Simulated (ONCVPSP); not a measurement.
PBEsol ONCV dataset for Mn, scalar-relativistic all-electron reference.

* Element: Mn (Z = 25)
* Generator: ONCVPSP 4.0.1
* Type: optimised norm-conserving Vanderbilt (ONCV)
* Functional: PBEsol
* Relativity: scalar-relativistic
* Frozen core: [Ne]
* Valence charge: 15
* Reference configuration: 3s2 3p6 3d5 4s1.5 (charge +0.5)
* Partial waves: 3s+4s: rc 1.45 bohr, ncon 5, nbas 10, qcut 8.4 1/bohr, 2 projectors; 3p: rc 1.15 bohr, ncon 4, nbas 8, qcut 14 1/bohr, 1 projector; 3d: rc 2.00 bohr, ncon 5, nbas 10, qcut 9.2 1/bohr, 1 projector
* Local potential: polynomial inside 0.80 bohr (lpopt 5, dvloc0 3 Ha)
* Core correction: none

All-electron outer shells of the reference configuration (PBEsol, scalar-relativistic, ld1.x):

| shell | level (eV) | outermost node (bohr) | outermost maximum (bohr) |
| --- | --- | --- | --- |
| 2p | -633.64 | – | 0.19 |
| 3s | -89.57 | 0.34 | 0.74 |
| 3p | -58.42 | 0.31 | 0.75 |
| 3d | -10.69 | – | 0.76 |
| 4s | -8.40 | 1.05 | 2.44 |

(1) Estimate the cutoffs (Ha) at which the residual kinetic energy of the hardest occupied pseudo-wave falls to 1 and 0.1 mHa per electron.

(2) What does a ghost test show?

(3) Tests: 3s2 3p6 3d5 4s2; 3s2 3p6 3d5 4s1; 3s2 3p6 3d5 4s0; 3s2 3p6 3d5.5 4s1.5. Which has the largest error in its energy relative to the reference configuration, and how large is it?

Results:

(1) 31 Ha and 57 Ha.

(2) No bound ghost flagged; no localised positive-energy state flagged.

(3) 3s2 3p6 3d5 4s0, with +4.1 meV (all-electron minus pseudo) on +20.57 eV.

Run time: the ONCVPSP run behind this took 3.1 s on one thread (processor not recorded).
